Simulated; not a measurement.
Reactions of CH5NTe (`NC[TeH]`).

Gas-phase electronic energies from the program, PBE0-D4/def2-TZVP geometries. CCSD(T)/CBS adds triple-zeta CCSD(T) − MP2 to the extrapolated MP2 energy (def2 sets, frozen cores). This one scheme is used for every species, atoms too. DFT in def2-TZVPP. No spin–orbit coupling; open shells (•) take unrestricted orbitals. Spin–orbit coupling would lower the free atoms: a little for C; strongly for Te. def2 core potentials past Kr. Bonds to Ge, Sn, Te are less sure, by a few kJ/mol each and by 10 to 20 or more in all where they break to atoms, as the def2 sets lack core-valence functions. Scalar relativity is left out up to krypton. Each species was taken in one conformer, which may not be the lowest.

| reaction | CCSD/CBS(def2) (kJ/mol) | ωB97X-V (kJ/mol) | MP2/CBS(def2) (kJ/mol) | CCSD(T)/CBS(def2) (kJ/mol) |
| --- | --- | --- | --- | --- |
| `NC[TeH]` + `CCC` → `CC(C)[TeH]` + CH₃NH₂ | -6 | -2 | -11 | -7 |
| `NC[TeH]` + `Cl[Si](Cl)(Cl)[SnH3]` → `Cl[Si](Cl)(Cl)[TeH]` + `N[CH2][SnH3]` | -36 | -34 | -43 | -36 |
| `NC[TeH]` + `[OH][GeH3]` → `[GeH3][O]C[TeH]` + NH₃ | 11 | 10 | 11 | 9 |
| `NC[TeH]` → C• + 5 H• + N• + Te• | 2494 | 2531 | 2549 | 2537 |

Largest T1 diagnostic: 0.012, for `[GeH3][O]C[TeH]`.

Wall-clock times of runs on species here (4 to 12 atoms): PBE0-D4/def2-TZVPP single point (10 runs), 0.4 to 12 s each; PBE0-D4/def2-TZVP vibrational analysis (9 runs), 7.5 s to 6.9 min each. They ran on 2 to 4 threads of various AMD EPYC, Arm Neoverse and Intel Xeon processors (where recorded). Some hosts were shared with other jobs. The program was a development build.
